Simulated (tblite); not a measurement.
Compound: C5H9BO2.
Cartesian coordinates in Å at the GFN2-xTB level; atoms count from 1:
```
atom  x, y, z in Å
C1     2.436    0.558    0.322
C2     2.106   -0.771   -0.400
O3     0.697   -0.825   -0.434
B4     0.191    0.297    0.167
C5    -1.330    0.599    0.315
C6    -2.296    0.179   -0.770
C7    -2.314   -0.527    0.538
O8     1.179    1.129    0.619
H9     2.999    1.249   -0.312
H10    2.983    0.399    1.257
H11    2.482   -1.644    0.142
H12    2.488   -0.792   -1.426
H13   -1.574    1.530    0.813
H14   -3.107    0.851   -1.009
H15   -1.889   -0.343   -1.622
H16   -3.137   -0.348    1.212
H17   -1.919   -1.530    0.578
```

Level: GFN2-xTB in tblite, geometry and Hessian alike; calculated harmonic values, unscaled, isolated species. The method is semi-empirical: single wavenumbers can be off by several per cent or more. One conformer, not necessarily the lowest.

Harmonic wavenumbers (cm⁻¹): 48.0, 120.6, 129.2, 146.5, 271.5, 343.2, 554.3, 582.5, 719.8, 802.7, 817.1, 848.6, 862.8, 944.0, 969.1, 985.7, 1003.0, 1048.6, 1068.6, 1069.5, 1070.0, 1107.1, 1114.1, 1131.5, 1163.0, 1175.6, 1187.2, 1234.1, 1256.0, 1295.5, 1299.8, 1377.3, 1432.2, 1466.7, 1481.6, 1485.9, 2913.9, 2928.9, 2940.6, 2945.5, 3053.4, 3084.3, 3087.5, 3100.8, 3116.0.

A = 5311, B = 1313, C = 1164 MHz; mass 112.070 u (most abundant isotopes); point group Cs, symmetry number 1.

Problem. Zero-point energy?

Solution. Half the sum of the wavenumbers: 30392 cm⁻¹ = 86.89 kcal/mol.

Problem. Give the ideal-gas entropy at 273.15 K and 1 bar in the rigid-rotor, harmonic-oscillator model (classical rotation).

Solution. Translation 39.65, rotation 27.81, vibration 17.88: S = 85.3 cal/(mol K).

Problem. And Cp and H(273.15 K) − H(0)?

Solution. Cp = 27.41 cal/(mol K), of which vibrations give 19.47 (their classical limit is 45 R = 89.4); H(273.15 K) − H(0) = 4.74 kcal/mol without the zero-point energy, 2.57 from vibrations.

Problem. How do the functions run with temperature in this model?

Solution. 
| T (K) | S (cal/(mol K)) | Cp (cal/(mol K)) | H − H(0) (kcal/mol) | G − H(0) (kcal/mol) | ln q(vib) |
| --- | --- | --- | --- | --- | --- |
| 100 | 65.5 | 15.4 | 1.16 | -5.39 | 1.22 |
| 200 | 77.9 | 21.2 | 2.97 | -12.60 | 3.01 |
| 300 | 88.0 | 30.0 | 5.51 | -20.90 | 4.74 |
| 500 | 107.8 | 48.3 | 13.42 | -40.50 | 8.39 |
| 800 | 134.7 | 65.7 | 30.79 | -77.00 | 14.19 |
| 1000 | 150.2 | 72.9 | 44.69 | -105.52 | 17.96 |

q(vib) and H(0) count from the zero-point level.

Problem. What must be added to the electronic energy to get the Gibbs energy at 273.15 K and 1 bar?

Solution. ZPE + [H(273.15 K) − H(0)] − T·S = 86.89 + 4.74 − 23.31 = 68.32 kcal/mol.

Hindered rotation and anharmonicity are outside this model. Other conformers, if any are populated, would add a mixing term that is left out.

Timing: the GFN2-xTB harmonic vibrations run behind this (17 atoms in its input) needed 0.81 s of wall time on one thread of Arm Neoverse N1. The host was shared, so the time is rough.
